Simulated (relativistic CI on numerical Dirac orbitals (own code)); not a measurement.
Pa⁺: computed level list

Computed by Dirac-Coulomb-Breit CI, orbitals from a KLI potential per configuration, a model potential for QED, valence Slater integrals scaled by 0.85, configuration energies shifted to the measured levels that pair with them (semi-empirical) (own radial code, finite nucleus).

CI space (outside the closed core [Rn]): 5f²7s², 5f²7s6d, 5f7s6d², 5f7s²6d, 5f²6d², 7s²6d², 5f²7s7p, 5f³7s, 5f7s6d7p, 5f²6d7p, 5f³6d, 5f²7p², 5f⁴, 5f7s²7p, 5f²7s7d, 5f³7p, 5f²7s7f, 5f³7d, 5f7s²7d, 7s²6d7p, 5f²7s8s, 5f7s6d6f, 5f²6d7d, 7s²6f², 5f7s6d7d, 5f²7d², 7s²7p², 7s²5g6d, 5f7s²8p, 7s²6d7f. Levels of other configurations are missing.

The lowest level is 5f²7s² ³H4, with 75 % of that term; Hund's rules for 5f²7s² give ³H with J = 4, in agreement.

```csv
No.,Configuration,Term,J,E (cm⁻¹),%,Next component (%),Landé g
1,5f²7s²,³H,4,0.0,75,8 ¹G,0.819
2,5f²(3H)7s<4H>6d,⁵K,5,149.9,78,17 ³I,0.703
3,5f²(3H)7s<4H>6d,⁵K,6,912.1,34,25 ³K,0.914
4,5f²(3H)7s<4H>6d,⁵I,4,2229.6,76,11 5f²6d² ⁵I,0.623
5,5f²(3F)7s<4F>6d,⁵G,2,2296.4,75,17 ³F,0.413
6,5f²(3H)7s<4H>6d,⁵K,6,3180.3,35,33 5f²6d² ⁵L,0.836
7,5f²(3F)7s<4F>6d,⁵G,3,3219.5,64,13 ³F,0.907
8,5f²(3H)7s<4H>6d,⁵I,5,3382.2,57,10 ³I,0.922
9,5f²7s²,³F,2,3580.8,73,8 ¹D,0.690
10,5f²(3F)7s<4F>6d,⁵H,3,3945.0,77,11 ³G,0.568
11,5f²7s²,³H,5,4071.0,51,20 5f²7s6d ³H,1.009
12,5f²(3H)7s<4H>6d,⁵K,7,4123.2,67,17 ³K,1.051
13,5f²(3H)7s<4H>6d,³H,4,4237.9,60,15 ⁵G,0.870
14,5f²(3H)7s<4H>6d,³H,5,4322.2,39,22 5f²7s² ³H,1.053
15,5f²(1G)7s<2G>6d,³H,6,4470.8,26,17 ⁵K,1.029
16,5f7s<3F°>6d²(3F),⁵H°,3,4474.4,76,17 ³G°,0.552
17,5f²(3F)7s<4F>6d,⁵H,4,4714.7,35,34 ⁵G,1.018
18,5f7s<3F°>6d²(3F),⁵I°,4,4750.5,75,11 ³H°,0.636
19,5f²(3H)6d²(3F)‡,⁵L,6,5455.1,42,23 5f²7s6d ³K,0.860
20,5f²(3H)7s<2H>6d,¹H,5,5488.9,30,30 ³I,0.908
21,5f²(3F)7s<4F>6d,⁵H,4,5659.7,26,26 ⁵G,0.967
22,5f7s<3F°>6d²(3F),⁵H°,4,5752.6,68,18 ³G°,0.929
23,5f²(3H)7s<4H>6d,⁵I,6,5962.9,58,15 ³H,1.077
24,5f²(3H)6d²(3F)‡,⁵L,7,6087.9,71,14 ³K,0.945
25,5f7s<3F°>6d²(3F),⁵I°,5,6333.9,70,10 ³H°,0.925
26,5f²7s²,³F,3,6541.3,65,7 5f²7s6d ³F,1.050
27,5f²7s²,¹G,4,6655.2,40,34 ³F,1.073
28,5f²(3F)7s<2F>6d,³G,3,6917.5,30,17 5f²7s² ³F,0.941
29,5f²(3F)7s<4F>6d,⁵H,5,6988.1,46,33 ⁵G,1.153
30,5f²(3H)6d²(3F)‡,⁵I,4,7044.9,58,16 5f²7s6d ³H,0.676
31,5f²(3H)7s<4H>6d,⁵K,8,7369.9,87,7 ³K,1.150
32,5f7s<3F°>6d²(3F),⁵H°,5,7551.8,60,20 ³G°,1.106
33,5f²(3H)7s<2H>6d,³I,5,7618.8,36,15 ⁵H,0.962
34,5f²7s²,³H,6,7758.5,72,8 5f²7s6d ³H,1.151
35,5f²(3H)7s<4H>6d,⁵I,7,7991.7,66,10 ³I,1.156
36,5f²(3F)7s<2F>6d,³H,4,8249.8,43,18 ⁵H,0.850
37,5f²(3F)7s<4F>6d,⁵G,5,8259.2,31,28 ³I,1.047
38,5f²(3H)7s<2H>6d,³K,7,8371.1,34,18 ⁵K,1.023
39,5f²(3F)7s<4F>6d,⁵G,6,8511.1,41,27 ³I,1.176
40,5f7s<3F°>6d²(3F),⁵I°,6,8611.3,78,8 ³I°,1.073
41,5f²(3F)7s<4F>6d,³F,2,8654.0,39,20 ³D,0.851
42,5f7s<3F°>6d²(3F),⁵D°,0,8708.5,67,24 ³P°,
43,5f²(3H)6d²(3F)‡,⁵I,5,8752.1,65,11 ³H,0.926
44,5f²(3F)7s<2F>6d,³G,3,8864.8,26,22 ³D,1.065
45,5f²(3H)6d²(3F)‡,⁵L,8,8876.4,87,6 ³K,1.052
```

Energies count from the lowest computed level; ° marks odd parity. Percentages are summed over parent terms; the parents shown are those of the largest component, closed shells are left out there, and <> holds an intermediate term. The list stops below the first level whose count of f electrons has no measured partner. ‡ marks configurations that were not tied to measured data.

The mean weight of the leading LS term, summed over parents, in these 45 levels is 56 %, and that of the leading jj configuration (from the same eigenvectors) 52 %.

Configurations whose levels could be paired with our table of measured levels were shifted onto them, all but the ground configuration, by the median error of their levels; single terms can still be off by 1,000 to 2,000 cm⁻¹ or more, and rates follow the energies as ν³ (E1, M1) or ν⁵ (E2). The others borrow a shift and can be off by several thousand cm⁻¹ or more. The fine structure of a lone outer electron comes out too small, for d and f at times inverted, and misplaced configurations move strength between like terms. 8 of the 16 excited levels that our extract of the measured tables holds in this range could be paired (the sources list more); they are missed by 485 cm⁻¹ on average and 1336 at most, after the shifts were fitted to these levels, and levels without a partner can miss by more. Some levels of the ground configuration have no partner and can miss by 10 % or more.

LS names give the leading component of a level, which can be under half, so a name can repeat, a term be missing and a line seem to break the LS rules.

The run behind this took 13 s of wall time on one thread (processor not recorded).
